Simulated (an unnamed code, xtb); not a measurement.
**Two isomers of C4H8FNS**

Structure X: `NC(=S)CCCF`, a singlet. Structure Y: `CC[C@H](F)C(N)=S`, a singlet. Both are isolated molecules in the gas phase, relaxed with PBE0-D3(BJ)/def2-SVP, each in the lowest conformer that the search found.

X (Å):

```
atom    x (Å)    y (Å)    z (Å)
   C   0.6258  -1.6493   0.2453
   C  -0.0938  -1.3668  -1.0514
   C   0.8060  -0.6599  -2.0686
   C   1.4066   0.6211  -1.5386
   F   0.4194   1.4134  -0.9720
   N   0.4982  -0.6903   1.1747
   S   1.5473  -3.0009   0.4640
   H   0.0434   0.1889   0.9550
   H   1.0160  -0.7819   2.0402
   H  -0.9818  -0.7426  -0.8601
   H  -0.4327  -2.3230  -1.4693
   H   1.6305  -1.3316  -2.3578
   H   0.2166  -0.4520  -2.9760
   H   1.8902   1.2012  -2.3409
   H   2.1572   0.4147  -0.7576
```

Y (Å):

```xyz
15

C     0.1191   -0.0390    2.3437
C     0.9164    0.9021    1.4573
C     0.6671    0.6851   -0.0241
C     1.0426   -0.7096   -0.4938
F    -0.6761    0.9211   -0.3008
N     0.0250   -1.4113   -0.9909
S     2.5938   -1.2537   -0.3705
H     0.2771    0.1966    3.4059
H    -0.9586    0.0418    2.1375
H     0.4248   -1.0851    2.1868
H     1.9970    0.7749    1.6203
H     0.6696    1.9526    1.6803
H     1.2543    1.4015   -0.6213
H     0.1944   -2.3473   -1.3367
H    -0.8955   -0.9921   -1.0486
```

Runs give these differences E(Y) − E(X): GFN2-xTB −0.5 kcal/mol; HF/STO-3G −2.8 kcal/mol (at GFN2-xTB geometries); r2SCAN-D4/def2-SVP −4.2 kcal/mol (at GFN2-xTB geometries).

Question: Estimate E(Y) − E(X) at the level CCSD(T)/def2-SVP + ΔMP2/def2-TZVPP.

Answer: Calculated at CCSD(T)/def2-SVP + ΔMP2/def2-TZVPP: E(Y) − E(X) = −2.6 kcal/mol, so structure Y lies lower.

Level by level:

```
                             level              geometry  E(Y) − E(X) (kcal/mol)  departure from the last row (kcal/mol)  job, with rough time for the two
                          GFN2-xTB              GFN2-xTB                      −0.5                                    +2.2                      optimisation
                         HF/STO-3G              GFN2-xTB                      −2.8                                    −0.2               single point, 0.4 s
                r2SCAN-D4/def2-SVP              GFN2-xTB                      −4.2                                    −1.5               single point, 3.8 s
              PBE0-D3(BJ)/def2-SVP  PBE0-D3(BJ)/def2-SVP                      −3.7                                    −1.0                optimisation, 52 s
                       HF/def2-SVP  PBE0-D3(BJ)/def2-SVP                      −2.7                                     0.0           part of the CCSD(T) run
                      MP2/def2-SVP  PBE0-D3(BJ)/def2-SVP                      −3.3                                    −0.7           part of the CCSD(T) run
                  CCSD(T)/def2-SVP  PBE0-D3(BJ)/def2-SVP                      −3.2                                    −0.6                      single point
CCSD(T)/def2-SVP + ΔMP2/def2-TZVPP  PBE0-D3(BJ)/def2-SVP                      −2.6                                                        single point, 76 s
```

As drawn, both hold the same kinds of bond in the same numbers. Structure X has 0 methyl groups, Y 1.

GFN2-xTB finds them nearly level. The largest departure from CCSD(T)/def2-SVP + ΔMP2/def2-TZVPP is that of GFN2-xTB, 2.2 kcal/mol. The last row adds to CCSD(T) the change of the MP2 difference between the two basis sets, here +0.6 kcal/mol.

With thermal terms from frequencies at re-optimised GFN2-xTB minima (ideal gas, soft modes damped towards free rotors, one conformer each, 298.15 K, 1 atm): the zero-point term adds −0.3 kcal/mol; ΔH is −2.9 and ΔG −2.8 kcal/mol.

The correlated steps freeze 11 core orbitals. Mirror images aren't counted in ΔG. Run with the unnamed code, xtb 6.7.1; the last row on 4 threads of Arm Neoverse V1 on a shared host.
